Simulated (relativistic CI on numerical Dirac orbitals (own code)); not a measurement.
## Fm²⁺: 5f valence photoemission

Computed with this model: Dirac-Coulomb-Breit CI, separate exchange-only KLI orbitals for each configuration, model QED, valence Slater integrals scaled by 0.8, multiplet model of photoemission in the sudden approximation; configurations [Rn] 5f12 → [Rn] 5f11; 300 K; Lorentzian 0.28 eV and Gaussian 0.3 eV FWHM. Energies are those of the free ion, without screening or charge transfer. The energies are binding energies and can lie tens of eV above those of solids. S is read from ⟨S²⟩ = S(S + 1).

Field parameters in Wybourne normalisation. The field is a parameter set, without covalency.

free ion: ground-state S = 0.98, centroid 23.47 eV. Peaks (eV, height): 21.1 (100), 22.5 (75), 23.9 (56), 24.4 (85), 25.7 (75).

D3d, B20 = -1570, B40 = -540, B43 = -400, B60 = 260, B63 = 790, B66 = -850 cm⁻¹: ground-state S = 0.98, centroid 23.48 eV. Peaks (eV, height): 21.2 (100), 22.5 (73), 24.0 (58), 24.4 (80), 25.7 (75).

D3d, B20 = -1300, B40 = -2210, B43 = 2180, B60 = 820, B63 = -200, B66 = -390 cm⁻¹: ground-state S = 0.98, centroid 23.48 eV. Peaks (eV, height): 21.2 (100), 22.6 (72), 24.0 (59), 24.4 (77), 25.7 (68).

Strongest unbroadened transitions for free ion:

| Energy (eV) | Relative strength |
| --- | --- |
| 21.12 | 100.0 |
| 22.21 | 20.4 |
| 22.45 | 46.8 |
| 22.70 | 32.1 |
| 23.60 | 4.1 |
| 23.75 | 11.6 |
| 23.88 | 28.2 |
| 23.97 | 5.4 |
| 24.34 | 16.5 |
| 24.38 | 45.4 |
| 24.56 | 22.7 |
| 25.01 | 5.3 |
| 25.05 | 4.7 |
| 25.23 | 7.7 |
| 25.64 | 19.1 |
| 25.65 | 4.4 |
| 25.76 | 51.5 |
| 27.72 | 3.8 |
